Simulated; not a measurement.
Results of a calculation; reference values are marked as such.
Kinetic energies: the exact non-interacting value of the Kohn-Sham orbitals and orbital-free approximations, as 100 (|E| - |E exact|)/|E exact|, negative where the magnitude is too small. Species: At2+ [Hg] 6p3; Ba [Xe] 6s2; Mn23+ [He]; Cs4+ [Kr] 4d10 5s2 5p3. Level of theory: non-relativistic Kohn-Sham, PBE, spin-polarised, spherical densities, point nucleus (a radial shooting solver on a logarithmic mesh with Libxc functionals). Every spin shell is full or empty, so the densities are truly spherical. Functionals are evaluated on that one density, not self-consistently.

| functional | At2+ | Ba | Mn23+ | Cs4+ |
|---|---|---|---|---|
| exact (hartree) | 21265.0 | 7883.04 | 609.172 | 7549.71 |
| Thomas-Fermi | -4.51 | -5.15 | -8.38 | -5.17 |
| von Weizsacker | -65.31 | -59.95 | 0.00 | -59.68 |
| TF + vW/9 | -0.66 | -0.70 | +2.74 | -0.69 |
| LC94 | +0.04 | +0.04 | +2.23 | +0.05 |
| APBEK | +0.06 | +0.08 | +2.08 | +0.09 |
| revAPBEK | +0.19 | +0.25 | +2.97 | +0.26 |
| Pearson | -0.81 | -0.92 | -2.34 | -0.91 |
| Ernzerhof | -0.46 | -0.44 | +6.66 | -0.43 |

Cost: 4 timed runs behind this took 0.09 to 0.44 s of wall time each, on one thread (processor not recorded).
